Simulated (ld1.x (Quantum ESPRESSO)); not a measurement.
**chromium: PAW pseudisation with PBE, scalar-relativistic reference atom.**

| Quantity | Value |
| --- | --- |
| Element | chromium (Cr) |
| Generator | ld1.x (Quantum ESPRESSO) 7.5 |
| Type | PAW |
| Functional | PBE |
| Relativity | scalar-relativistic |
| Frozen core | [Ne] |
| Valence charge | 14 |
| Reference configuration | 3s2 3p6 3d5 4s1 4p0 |
| Partial waves | 3s (bound): rcut 1.25, rcutus 1.45 bohr; 4s (bound): rcut 1.25, rcutus 1.45 bohr; 3p (bound): rcut 1.35, rcutus 1.80 bohr; 4p (bound, empty): rcut 1.35, rcutus 1.80 bohr; 3d (bound): rcut 1.25, rcutus 1.40 bohr; 3d channel at 0.6 Ry: rcut 1.25, rcutus 1.40 bohr |
| Local potential | all-electron potential smoothed inside 1.60 bohr (lloc = -1) |
| Core correction | a·sin(br)/r model core, default radius (ld1.x builds one for every PAW set, though the input has nlcc=.false.) |
| Augmentation charge | BESSEL, radius 1.25 bohr |

All-electron outer shells of the reference configuration (PBE, scalar-relativistic, ld1.x):

| shell | level (eV) | outermost node (bohr) | outermost maximum (bohr) |
| --- | --- | --- | --- |
| 2s | -667.15 | 0.09 | 0.24 |
| 2p | -560.70 | – | 0.20 |
| 3s | -73.99 | 0.36 | 0.78 |
| 3p | -45.44 | 0.33 | 0.80 |
| 4s | -4.01 | 1.12 | 2.74 |
| 3d | -2.91 | – | 0.84 |
| 4p | -0.99 | 1.25 | 3.94 |

Q: Does the generator finish with these settings?

A: Yes, a potential is produced and its reference levels are reproduced.

Q: Is the overlap operator S = 1 + Σ q|β⟩⟨β| positive definite (Bessel basis up to 400 Ry)?

A: No: its lowest eigenvalue is -0.250, in the s channel, so the generalised eigenproblem breaks down once the basis is large enough.

Q: Tests: 3s2 3p6 3d5 4s0 4p0; 3s2 3p6 3d4 4s0 4p0; 3s2 3p6 3d3 4s0 4p0; 3s2 3p6 3d5 4s0.5 4p0; 3s2 3p6 3d4 4s1 4p0; 3s2 3p5 3d5 4s1 4p0; 3s1 3p6 3d5 4s1 4p0. Which has the largest error in its energy relative to the reference configuration, and how large is it?

A: 3s1 3p6 3d5 4s1 4p0, with -36 meV (all-electron minus pseudo) on +80.25 eV.

The ghost test of this file was not conclusive. Its overlap operator is not positive definite in a basis up to 400 Ry (lowest eigenvalue s -0.25), so the file is unfit for use: the generalised eigenproblem breaks down once the basis is large enough, and its test numbers describe a broken file.

Run time: the calculation behind this took 2.9 s of wall time on one thread (processor not recorded).
